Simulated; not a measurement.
Species: Fm III. Configuration: [Rn] 5f12.

All-electron calculation, Dirac Kohn-Sham, PBE, spin-unpolarised, spherical densities, finite nucleus; open shells fill j = l - 1/2 first; Fermi nuclear charge, rms radius 5.89 fm (estimated from 0.836 A^(1/3) + 0.57 fm). Program: a radial shooting solver on a logarithmic mesh with Libxc functionals.

Energy parts (Ry):
| part | energy |
|---|---|
| total | -69761.0133 |
| kinetic | 89780.0765 |
| electron-nucleus | -184036.5628 |
| Hartree | 25616.6724 |
| exchange-correlation | -1121.1993 |

Orbitals (lengths in bohr, moments of r in powers of bohr; <r^-3> diverges for s and p1/2; r(max) is where P^2 peaks):
\begin{tabular}{lrrrrrrr}
orbital & occ. & eigenvalue (Ry) & <1/r> & <r^-3> & <r^2> & r(max) & small-component weight \\ \hline
1s1/2 & 2 & -10447.92 & 143.4 & - & 0.0002052 & 0.006922 & 1.55e-01 \\
2s1/2 & 2 & -2016.795 & 37.02 & - & 0.002977 & 0.04254 & 3.72e-02 \\
2p1/2 & 2 & -1953.592 & 37.10 & - & 0.002004 & 0.02952 & 3.75e-02 \\
2p3/2 & 4 & -1523.905 & 25.12 & 48060 & 0.003160 & 0.03955 & 3.05e-02 \\
3s1/2 & 2 & -522.9413 & 13.32 & - & 0.01934 & 0.1207 & 1.29e-02 \\
3p1/2 & 2 & -493.3205 & 13.26 & - & 0.01719 & 0.1110 & 1.29e-02 \\
3p3/2 & 4 & -392.1740 & 10.07 & 12370 & 0.02321 & 0.1307 & 1.08e-02 \\
3d3/2 & 4 & -345.4671 & 9.977 & 2221 & 0.01722 & 0.09983 & 1.07e-02 \\
3d5/2 & 6 & -326.0306 & 9.396 & 1620 & 0.01880 & 0.1049 & 1.03e-02 \\
4s1/2 & 2 & -140.1075 & 5.717 & - & 0.08818 & 0.2676 & 4.85e-03 \\
4p1/2 & 2 & -126.2641 & 5.613 & - & 0.08689 & 0.2626 & 4.75e-03 \\
4p3/2 & 4 & -98.80825 & 4.524 & 3419 & 0.1125 & 0.2998 & 3.95e-03 \\
4d3/2 & 4 & -76.92610 & 4.352 & 586.6 & 0.1096 & 0.2864 & 3.74e-03 \\
4d5/2 & 6 & -72.05094 & 4.147 & 414.9 & 0.1173 & 0.2967 & 3.55e-03 \\
4f5/2 & 6 & -43.21579 & 3.908 & 107.6 & 0.1062 & 0.2476 & 3.21e-03 \\
4f7/2 & 8 & -41.86183 & 3.832 & 99.50 & 0.1098 & 0.2520 & 3.13e-03 \\
5s1/2 & 2 & -32.90630 & 2.595 & - & 0.3605 & 0.5444 & 1.68e-03 \\
5p1/2 & 2 & -27.17515 & 2.484 & - & 0.3838 & 0.5552 & 1.58e-03 \\
5p3/2 & 4 & -20.07209 & 2.066 & 878.5 & 0.4980 & 0.6292 & 1.28e-03 \\
5d3/2 & 4 & -11.67656 & 1.846 & 129.1 & 0.6028 & 0.6659 & 1.06e-03 \\
5d5/2 & 6 & -10.62687 & 1.763 & 89.46 & 0.6501 & 0.6891 & 9.90e-04 \\
6s1/2 & 2 & -5.44617 & 1.073 & - & 1.766 & 1.144 & 4.02e-04 \\
6p1/2 & 2 & -3.74777 & 0.9509 & - & 2.208 & 1.239 & 3.21e-04 \\
6p3/2 & 4 & -2.66807 & 0.7681 & 122.5 & 3.173 & 1.460 & 2.20e-04 \\
5f5/2 & 6 & -1.50605 & 1.232 & 12.15 & 1.474 & 0.8180 & 5.22e-04 \\
5f7/2 & 6 & -1.36171 & 1.190 & 10.78 & 1.604 & 0.8359 & 4.92e-04 \\
\end{tabular}

The highest occupied level is 5f7/2 at -18.527 eV. For comparison, the ionisation energy in NIST's Atomic Spectra Database is 23.2 eV (semi-empirical). In exact Kohn-Sham theory the highest level is minus the ionisation energy, but local and semilocal functionals leave it too shallow, through self-interaction and a potential that decays too fast; potentials with the right tail come closer. The electron density at the nucleus is 1.218e+07 e/bohr^3. Summed over all electrons, <r^2> = 52.73 bohr^2, which gives a Langevin (diamagnetic) susceptibility term of -41.8 x 10^-6 cm^3/mol. The density falls to 0.001 e/bohr^3 at r = 3.53 bohr.

Beside tabulated values, note that spin-unpolarised runs miss the spin-polarisation part of the exchange energy of open shells.

The calculation behind this needed 0.19 s (wall time) on one thread (processor not recorded).
